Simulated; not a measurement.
Program: an electronic-structure code. Geometries: PBE0-D4/def2-TZVP. ΔE: electronic, gas phase. CCSD(T)/CBS is the MP2 limit (def2-TZVPP, def2-QZVPP) plus CCSD(T) − MP2 in def2-TZVPP, frozen cores. DFT in def2-TZVPP. Each species was taken in one conformer, which may not be the lowest.

Reaction (formal exchange of groups at the Si–C bond): `C[SiH2]C(F)Cl` + `BBO` → `BB[SiH2]C` + `OC(F)Cl`

| level | ΔE (kcal/mol) |
| --- | --- |
| r2SCAN-D4 | 31.2 |
| ωB97M-V | 35.4 |
| B2PLYP | 35.7 |
| PBE0 | 31.2 |
| HF/def2-TZVPP | 36.5 |
| CCSD/def2-TZVPP | 35.8 |
| HF/def2-QZVPP | 36.7 |
| MP2/def2-QZVPP | 38.1 |

Question: What does CCSD(T)/CBS give? (Estimate.)

Answer: Computed: +36.2 kcal/mol. The listed levels differ from it by -5.0, -0.8, -0.5, -5.0, 0.3, -0.4, 0.5, 1.9 kcal/mol.

Largest T1 diagnostic among the species: 0.013.

From PBE to PBE0 (25 % exact exchange), in def2-TZVPP and without D4, ΔE moves by +1.4 kcal/mol.

CCSD(T)/CBS has its own doubt, a few kJ/mol and more with outer-core shells, so smaller differences from it don't rank the levels.

Wall times of runs on species here (6 to 12 atoms): PBE0-D4/def2-TZVPP single point (4 runs), 1.2 to 4.3 s each; CCSD(T)/def2-TZVPP single point (4 runs), 12 s to 10 min each. They ran on 2 to 4 threads of Arm Neoverse V1 or Arm Neoverse V2. The hosts were shared with other jobs. The program was a development build.
